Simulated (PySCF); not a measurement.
PySCF input:

```python
from pyscf import gto, scf, dft

mol = gto.M(
    atom='''
    F    -1.36853232    0.02754477   -1.59234489
    C    -1.07768948    0.03619041   -0.29550993
    Cl   -1.90588858   -1.19689563    0.57703619
    I     0.96571761    0.37513548    0.11876507
    ''',
    basis='def2-tzvpd',
    ecp='def2-tzvp',
    charge=0,
    spin=1,
    verbose=4,
)

mf = scf.UHF(mol).density_fit(auxbasis='def2-universal-jkfit')
mf.conv_tol = 1e-9
mf.max_cycle = 100
mf.max_memory = 1500
mf.kernel()
if not mf.converged:
    mf = mf.newton()
    mf.kernel(mf.make_rdm1())
for _ in range(2):
    mo, _, stable, _ = mf.stability(return_status=True)
    if stable:
        break
    mf.kernel(mf.make_rdm1(mo, mf.mo_occ))
mf.analyze()
```

**Question.** Which total energy does the run end on?

**Answer.** -893.47068 Eh (HF/def2-TZVPD).

It need not be the lowest isomer of its formula.
